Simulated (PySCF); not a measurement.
## First hyperpolarisability: SMILES COC1=CC=C(B(O)O)C=C1, C7H9BO3

Geometry (Å), atoms numbered from 1 in this order:
```xyz
20

C     3.1411   -0.5438   -0.5136
O     2.1175   -1.4427   -0.1915
C     0.8523   -0.9889   -0.1165
C    -0.1266   -1.9341    0.2262
C    -1.4542   -1.5538    0.3262
C    -1.8651   -0.2278    0.0914
B    -3.3759    0.1596    0.2173
O    -3.8621    1.4171   -0.0119
O    -4.2650   -0.8066    0.5757
C    -0.8686    0.6933   -0.2493
C     0.4752    0.3376   -0.3567
H     3.0021   -0.1042   -1.5171
H     3.2167    0.2743    0.2243
H     4.0771   -1.1165   -0.5047
H     0.1920   -2.9623    0.4086
H    -2.2086   -2.2973    0.5949
H    -3.1838    2.0476   -0.2673
H    -5.1612   -0.4567    0.6194
H    -1.1259    1.7410   -0.4431
H     1.2140    1.0929   -0.6254
```

Theory: quadratic response CAM-B3LYP/def2-SVPD first hyperpolarisability, Taylor convention, gas phase (PySCF 2.14.0). Geometry: PBE0-D3(BJ)/def2-SVP.

(1) What is the first hyperpolarisability, and how does it disperse?

(2) Which lowest excitations, dipole and polarisabilities go with it?

## Answers

(1) In au, Taylor convention; the vector part is βᵢ = ⅓ Σⱼ (βᵢⱼⱼ + βⱼᵢⱼ + βⱼⱼᵢ); β∥ is 3/5 of the vector part along the dipole, the dipole points from − to +:
```
                   process  λ (nm)  β vector norm     β∥  β HRS  depolarisation ratio
           static β(0;0,0)       ∞          513.8  117.9  233.4                  3.85
second harmonic β(−2ω;ω,ω)    1907          552.3  129.3  249.8                  3.90
         Pockels β(−ω;ω,0)    1907          526.1  121.5      –                     –
second harmonic β(−2ω;ω,ω)    1064          655.6  160.4  293.6                  4.04
         Pockels β(−ω;ω,0)    1064          555.1  130.1      –                     –
```

(2) S1 5.12 eV (f = 0.016); S2 5.51 eV (f = 0.274); S3 6.15 eV (f = 0.000); dipole 2.75 D; isotropic α 109.2 au static, 109.6 au at 1907 nm, 110.6 au at 1064 nm, 110.9 au at 953.5 nm, 115.2 au at 532 nm.

Timing: the PySCF run behind this (20 atoms in its input) took 1.9 min of wall time on one thread of Arm Neoverse V1, with a peak memory of 1.4 GiB. The host was shared, so the time is rough.
